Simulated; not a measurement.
Mulliken charges of CH3NSSi (`N#CS[SiH3]`) from B3LYP/def2-TZVPP (PBE0-D4/def2-TZVP geometry).

```
atom   x (Å)   y (Å)   z (Å)  charge (e)
  N1   1.007  -2.458   0.774      -0.016
  C2   0.879  -1.327   0.968      -0.114
  S3   0.707   0.319   1.275      -0.089
 Si4  -0.457   0.760  -0.504       0.294
  H5  -1.717  -0.012  -0.467      -0.020
  H6  -0.702   2.216  -0.387      -0.033
  H7   0.344   0.433  -1.704      -0.020
```

Question: By hand: the dipole of these point charges (1 e Å = 4.8032 D).

Answer: Σ q r = (-0.263, 0.304, -0.328) e Å, of length 0.519 e Å = 2.49 D.

Question: How does the dipole of the full density compare? (Estimate.)

Answer: Computed: (-0.274, 0.762, -0.182) e Å, 3.99 D; the point charges give 0.62 times that, at 32° from its direction.

Point charges leave out the atoms' own dipoles, such as those of lone pairs, and Mulliken's split depends on the basis, so the two needn't agree.

B3LYP here is the variant with VWN-RPA as its local correlation; programs differ in this.

Wall times of runs on this molecule (7 atoms): PBE0-D4/def2-TZVPP single point, 2.1 s; PBE0-D4/def2-TZVP relaxation, 17 s; PBE0-D4/def2-TZVP vibrational analysis, 98 s. They ran on 2 threads of Intel Xeon Platinum 8488C. The hosts were shared, and the program was a development build.
